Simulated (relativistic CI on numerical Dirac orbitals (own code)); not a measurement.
Method of calculation: Dirac-Coulomb-Breit CI, separate exchange-only KLI orbitals for each configuration, model QED, unscaled Slater integrals (own radial code, finite nucleus).

CI space (outside the closed core [Ne]): 3s2.3p6.3d9, 3s2.3p5.3d10, 3s.3p6.3d10, 3s2.3p6.3d8.4s, 3s2.3p6.3d8.4p, 3s2.3p6.3d8.4d, 3s2.3p4.3d10.4s, 3s2.3p5.3d9.4s, 3s2.3p6.3d8.4f, 3s2.3p4.3d10.4p, 3s2.3p6.3d7.4s2, 3s2.3p5.3d9.4p, 3s2.3p4.3d10.4d, 3s2.3p6.3d7.4s.4p, 3s.3p5.3d10.4s, 3s2.3p5.3d9.4d, 3s2.3p6.3d7.4s.4d, 3s2.3p6.3d8.5s, 3s2.3p6.3d7.4p2, 3s2.3p5.3d8.4s2, 3s.3p5.3d10.4p, 3s2.3p5.3d9.4f, 3s.3p6.3d9.4s, 3s2.3p6.3d8.5p, 3s2.3p6.3d7.4p.4d, 3s.3p5.3d10.4d, 3s2.3p6.3d8.5d, 3s2.3p5.3d8.4s.4p, 3s2.3p6.3d8.5f, 3s2.3p6.3d8.5g, 3s2.3p6.3d7.4d2, 3p6.3d10.4s, 3s.3p6.3d9.4p, 3s2.3p5.3d8.4s.4d, 3s2.3p5.3d8.4p2, 3s2.3p4.3d9.4s2. Levels of other configurations are missing.

At this charge energies of transitions that change n are usually good to better than 1 %, and those within a shell (Δn = 0) to a few per cent.

Outline of the computed level scheme of Db LXXIX. Lowest level of each configuration: 3s2.3p6.3d9 2D_5/2 at 0.00 eV; 3s2.3p5.3d10 2P°_3/2 at 973.55 eV; 3s.3p6.3d10 2S_1/2 at 3301.51 eV; 3s2.3p6.3d8.4s 4F_9/2 at 3599.57 eV; 3s2.3p6.3d8.4p 4D°_7/2 at 3781.08 eV.

Some strong electric-dipole decays among the lowest 45 levels: 3s.3p6.3d10 2S_1/2 → 3s2.3p5.3d10 2P°_3/2 (1.2e+14 s⁻¹); 3s2.3p5.3d10 2P°_1/2 → 3s2.3p6.3d9 2D_3/2 (1.1e+14 s⁻¹); 3s2.3p6.3d8.4p 2D°_3/2 → 3s2.3p6.3d9 2D_3/2 (8.9e+13 s⁻¹); 3s2.3p6.3d8.4p 2P°_3/2 → 3s2.3p6.3d9 2D_5/2 (8.8e+13 s⁻¹); 3s2.3p6.3d8.4p 2D°_5/2 → 3s2.3p6.3d9 2D_5/2 (6.4e+13 s⁻¹); 3s2.3p6.3d8.4p 2D°_5/2 → 3s2.3p6.3d9 2D_5/2 (6.0e+13 s⁻¹); 3s2.3p6.3d8.4p 2F°_7/2 → 3s2.3p6.3d9 2D_5/2 (5.6e+13 s⁻¹); 3s2.3p6.3d8.4p 2F°_7/2 → 3s2.3p6.3d9 2D_5/2 (5.4e+13 s⁻¹).

LS names give the leading component of a level, which can be under half, so a name can repeat, a term be missing and a line seem to break the LS rules.

Timing: the run behind this took 5.7 s of wall time on one thread (processor not recorded).
